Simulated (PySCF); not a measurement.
## Simulated absorption spectrum

Species: cis-Zr(THF)2F4, C₈H₁₆F₄O₂Zr (singlet state).
SMILES: `[F][Zr]([F])([F])([F])(<-[O]1CCCC1)<-[O]1CCCC1`

Computed with PySCF, TDDFT CAM-B3LYP/def2-SVPD, vertical, gas phase, core orbitals frozen in the response, def2 core potentials past Kr. Isolated species at its PBE0-D3(BJ)/def2-SVP geometry, gas phase. Spin–orbit coupling is left out.

Each state is given a Gaussian of 0.5 eV full width at half maximum, with ε(max) = 2.175×10⁸ f / Δν̃ (Δν̃ the width in cm⁻¹). The cross-section is σ = 3.8235×10⁻²¹ ε cm², given in Mb (10⁻¹⁸ cm²). The width is an assumption, not a result. The curve ends short of the highest state used, and states not computed would add to its high-energy end.

```tsv
E (eV)	σ (Mb)
6.84	0.01
6.89	0.01
6.94	0.03
6.99	0.07
7.05	0.15
7.10	0.28
7.15	0.50
7.20	0.86
7.25	1.39
7.30	2.16
7.35	3.21
7.40	4.55
7.46	6.50
7.51	8.34
7.56	10.24
7.61	12.03
7.66	13.53
7.71	14.56
7.76	15.00
7.82	14.65
7.87	13.69
7.92	12.23
7.97	10.44
8.02	8.52
```

(1) Locate the maxima and give the states behind the curve.

(2) Coming from long wavelengths, where does ε first pass 100 L mol⁻¹ cm⁻¹?

Results:

(1) 160 nm (7.77 eV), ε about 3900, made up of S1 (11%), S2 (42%) and S3 (45%) (ε in L mol⁻¹ cm⁻¹; maxima over ε = 5, shares over 10%). The states used: S1 7.59 eV (f 0.011); S2 7.71 eV (f 0.032); S3 7.86 eV (f 0.036); S4 7.94 eV (f 0.0008); S5 7.99 eV (f 0.0014); S6 8.09 eV (f 0.0001); S7 8.50 eV (f 0.0000); S8 8.58 eV (f 0.0002); S9 8.61 eV (f 0.0029); S10 8.62 eV (f 0.0033).

(2) At about 174 nm (7.13 eV), 0.46 eV below S1.

The TDDFT CAM-B3LYP/def2-SVPD run behind this (31 atoms in its input) took 3 min of wall time on 2 threads of AMD EPYC 9R45, with a peak memory of 4.6 GiB. The host was shared, so the time is rough.
